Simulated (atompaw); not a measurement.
# Cutoff test, europium (Eu), PAW (atompaw)

atompaw 4.2.0.5 input, output lines left out:

```
Eu 63
GGA-PBE scalarrelativistic loggrid 2001 logderivrange -6 5 276
6 6 5 4 0 0
6 0 1.75
6 1 0.25
5 2 1
4 3 6
0 0 0
c
c
c
c
v
v
c
c
c
v
v
c
c
v
c
2
3.00 2.35 3.00 2.25
n
n
y
0.2
n
custom rrkj vanderbiltortho besselshape
bessel
1.95
2.75
2.70
3.00
3.00
2.20
```

The pseudo-atom Hamiltonian at the reference potential is diagonalised in spherical Bessel functions j_l(qr) that vanish at 20 bohr, with q² up to the cutoff. All-electron valence levels (Ry): 5s -3.5686, 6s -0.3124, 5p -1.9817, 6p -0.1095, 5d -0.2132.

**Question.** How do the lowest levels (Ry) of each channel move with the cutoff, and are there ghosts?

**Answer.**

```csv
cutoff (Ry),s #1,s #2,p #1,p #2,p #3,d #1,d #2,f #1,f #2,Σ f·Δε (mRy)
8,-3.5255,-0.2794,-1.9745,-0.0805,0.0449,-0.2091,0.0358,0.0848,0.1963,198.7
10,-3.5529,-0.3017,-1.9800,-0.0889,0.0415,-0.2125,0.0355,0.0848,0.1963,66.4
12,-3.5648,-0.3107,-1.9812,-0.1012,0.0370,-0.2131,0.0354,0.0848,0.1963,15.6
15,-3.5680,-0.3120,-1.9814,-0.1089,0.0344,-0.2131,0.0353,0.0848,0.1963,4.2
18,-3.5684,-0.3121,-1.9816,-0.1090,0.0344,-0.2132,0.0352,0.0848,0.1963,1.9
21,-3.5684,-0.3123,-1.9816,-0.1092,0.0343,-0.2132,0.0352,0.0848,0.1963,1.0
25,-3.5685,-0.3124,-1.9817,-0.1094,0.0343,-0.2132,0.0352,0.0848,0.1963,0.6
30,-3.5686,-0.3124,-1.9817,-0.1094,0.0343,-0.2132,0.0352,0.0848,0.1963,0.2
35,-3.5686,-0.3124,-1.9817,-0.1095,0.0342,-0.2132,0.0352,0.0848,0.1963,0.1
400,-3.5686,-0.3124,-1.9817,-0.1095,0.0342,-0.2132,0.0352,0.0848,0.1963,0.0
```

Result: no extra level below or beside the all-electron valence levels (s, p, d, f tested); 10 mRy is reached at 15 Ry and 1 mRy at 25 Ry.

The atompaw run behind this took 21 s of wall time on one thread (processor not recorded).
